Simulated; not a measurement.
Frontier orbitals of `CNB[SiH2]C`.

Charge 0, multiplicity 1. All single points use the PBE0-D4/def2-TZVP geometry. It is one conformer, not always the lowest. Basis def2-TZVPP.

Orbital energies of one run (eV). Highest occupied ones, from the top: -6.54, -6.96, -7.77, -7.98, -9.19, -10.01, -10.10, -10.22, -11.23, -11.80, -12.85, -13.98, -17.74, -18.04. Empty: -1.00, 0.32, 1.42, 1.76, 2.02, 2.38.

**Question.** Which functional gave them?
A. B3LYP
B. PBE0
C. r2SCAN
D. LC-ωPBE

**Answer.** C. HOMO energies: r2SCAN -6.54, PBE0 -7.51, LC-ωPBE -10.23, B3LYP -7.33 eV.

B3LYP here is the variant with VWN-RPA as its local correlation; programs differ in this. LC-ωPBE has ω = 0.4 bohr⁻¹.

Wall-clock time of a run on this molecule: PBE0-D4/def2-TZVP vibrational analysis, 2.9 min. It ran on 4 threads of Intel Xeon Platinum 8581C. Shared host; development build.
